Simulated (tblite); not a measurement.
Level: GFN2-xTB in tblite, geometry and Hessian alike; calculated harmonic values, unscaled, isolated species. Errors from tens to a few hundred cm⁻¹ against measured bands are possible. Modes of hydrogen on germanium and silicon can be 10 to 20 % off. One conformer each. Open shells enter through the occupations alone, without spin polarisation, and single modes of such species can be off by tens of per cent. Thermal functions are those of the rigid rotor and harmonic oscillator, without mixing of conformers.

Problem. Order these by their zero-point energy, highest first (kcal/mol).
A. `[SiH3]/C=C/[SiH2]Cl`
B. `[SiH2](O)N([SiH3])C`
C. `[NH2][GeH2][c]1ccccn1`
D. `C=C(C)[CH]c1cnsn1` [radical]
E. `[CH2+][CH]C[SiH2]F` [radical]

Solution. D (73.4), C (71.7), B (61.0), E (53.5), A (45.7).

```
               SMILES  atoms  mass (u)  symmetry number  modes under 300 cm⁻¹  ZPE (kcal/mol)  S translation (cal/(mol K))  S rotation  S vibration  S spin     S    Cp
    C=C(C)[CH]c1cnsn1     16    139.03                1                     6            73.4                         40.7        29.3         22.5     1.4  93.9  34.5
[NH2][GeH2][c]1ccccn1     16    169.99                1                     6            71.7                         41.3        29.3         25.4     0.0  96.0  35.8
    CN([SiH3])[SiH2]O     14    107.02                1                     6            61.0                         39.9        27.4         24.7     0.0  92.0  33.9
   [CH2+][CH]C[SiH2]F     12     90.03                1                     4            53.5                         39.4        26.7         18.5     1.4  86.0  28.2
  [SiH3]/C=C/[SiH2]Cl     12    121.98                1                     5            45.7                         40.3        28.7         24.9     0.0  94.0  31.9
```

Entropies and Cp are for 298.15 K and 1 bar.

Time and hardware: 5 timed runs behind this (GFN2-xTB harmonic vibrations; inputs of 12 to 16 atoms) needed 0.2 to 0.93 s of wall time each (median 0.46 s), on one thread of Arm Neoverse N1 or Arm Neoverse V2. The hosts were shared with other jobs.
